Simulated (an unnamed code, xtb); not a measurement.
Species: SnF, charge 1, multiplicity 1. SMILES: [F][Sn+]

Atoms: Sn1, F2. Bonds: Sn1-F2.

Optimised bond lengths (Å) and angles (degrees) at several levels: GFN1-xTB with xtb; r2SCAN/def2-TZVP with the unnamed code; wB97X-V/def2-TZVP with the unnamed code.

```
coordinate  GFN1-xTB  r2SCAN/def2-TZVP  wB97X-V/def2-TZVP
----------  --------  ----------------  -----------------
Sn1-F2         1.872             1.877              1.872
```
